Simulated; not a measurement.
Q: The table gives one normalised radial function P(r) = r R(r) of Fm2+ in [Hg] 5f(up 6, down 6) 7s2 6p(up 2, down 2) (r in bohr). Calculated with a radial shooting solver on a logarithmic mesh with Libxc functionals: scalar-relativistic Kohn-Sham, LDA (Slater exchange, Perdew-Wang correlation), spin-polarised, spherical densities, point nucleus.

| r | P |
|---|---|
| 0.002801 | 0.0000 |
| 0.003827 | 0.0000 |
| 0.005228 | 0.0000 |
| 0.007142 | 0.0001 |
| 0.009757 | 0.0002 |
| 0.01333 | 0.0006 |
| 0.01821 | 0.0019 |
| 0.02488 | 0.0055 |
| 0.03399 | 0.0152 |
| 0.04643 | 0.0389 |
| 0.06343 | 0.0914 |
| 0.08666 | 0.1913 |
| 0.1184 | 0.3437 |
| 0.1617 | 0.5020 |
| 0.221 | 0.5398 |
| 0.3019 | 0.3088 |
| 0.4124 | -0.2006 |
| 0.5634 | -0.7552 |
| 0.7697 | -1.0352 |
| 1.052 | -0.9484 |
| 1.437 | -0.6585 |
| 1.962 | -0.3592 |
| 2.681 | -0.1509 |
| 3.663 | -0.0453 |
| 5.004 | -0.0084 |
| 6.836 | -0.0008 |
| 9.339 | 0.0000 |

Which n and l does it have? It may be an empty orbital.

A: n = 5, l = 3: the number of nodes gives n - l - 1 = 1, the rise at small r (about r^(l+1), flatter next to the nucleus through relativity) gives l, and the extent must fit the shell. The curve is that of 5f. 5f: eigenvalue -28.738 eV, 1 radial node at r = 0.370 bohr, <r> = 1.07 bohr, 90 % of the charge inside 1.70 bohr.

Time and hardware: the calculation behind this took 0.42 s on one thread (processor not recorded).
